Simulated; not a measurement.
The gradient vanishes at this geometry of CH4Ge2 (point group C2v).

```xyz
7

C     -0.0848    -0.8663    -0.2958
Ge    -1.1346     0.5472     0.6448
Ge     1.2487     0.6184    -0.2468
H     -0.4466    -1.1380    -1.2846
H      0.1650    -1.7395     0.3021
H     -0.2225     1.6321    -0.4644
H      0.4748     0.9462     1.3447
```
Charge 0, spin multiplicity 1.

### Question
Minimum or saddle, according to PBE0/def2-TZVP, restricted?

### Answer
Minimum. Modes (cm⁻¹): 306, 435, 459, 640, 726, 763, 811, 903, 954, 990, 1389, 1420 (the lowest ones).
